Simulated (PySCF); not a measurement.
**How the electrostatic solvation energy scales with the dielectric constant**

System: CH₇FSi₂, singlet, at the geometry of the source list. Level: B3LYP/6-31G (PySCF). Sums are taken with unrounded values, so a last digit can differ.

IEF-PCM at a fixed geometry gives E(solvent) - E(gas) = -3.34 kcal/mol in methanol (ε = 32.613). Other solvents: 2-propanol (ε = 19.264), dichloromethane (ε = 8.93), toluene (ε = 2.3741), n-hexane (ε = 1.8819).

Task: Estimate the other solvents by scaling with f(ε) = (ε - 1)/(2ε + 1) (Onsager, for a dipole).

Result: f = 0.4774 for methanol; each estimate is -3.34 × f(ε)/0.4774.
| solvent | f(ε) | estimate (kcal/mol) | IEF-PCM run (kcal/mol) |
|---|---|---|---|
| 2-propanol | 0.4621 | -3.23 | -3.23 |
| dichloromethane | 0.4205 | -2.94 | -2.93 |
| toluene | 0.2390 | -1.67 | -1.66 |
| n-hexane | 0.1851 | -1.30 | -1.28 |
The scaling leaves out higher multipoles, the cavity's shape and the solute's polarisation. Cavity and dispersion terms are in neither column.
